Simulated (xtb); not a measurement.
2-chlorosilylethanol (C2H7ClOSi), SMILES OCC[SiH2]Cl. All values are semi-empirical tight-binding results from xtb (GFN2-xTB unless named), good for trends rather than for accurate numbers. Geometry: GFN2-xTB. One conformer was computed; it need not be the lowest.

- orbital gap = 5.84 eV
- dipole moment = 2.05 D
- zero-point energy = 54.3 kcal/mol
- G − E(el) at 298.15 K (modified RRHO) = 34.1 kcal/mol
- static polarisability (D4 model) = 72.5 bohr³
- solvation energy, GFN2-xTB/ALPB(water) = -4.1 kcal/mol
- solvation energy, GFN2-xTB/ALPB(hexane) = -4.8 kcal/mol
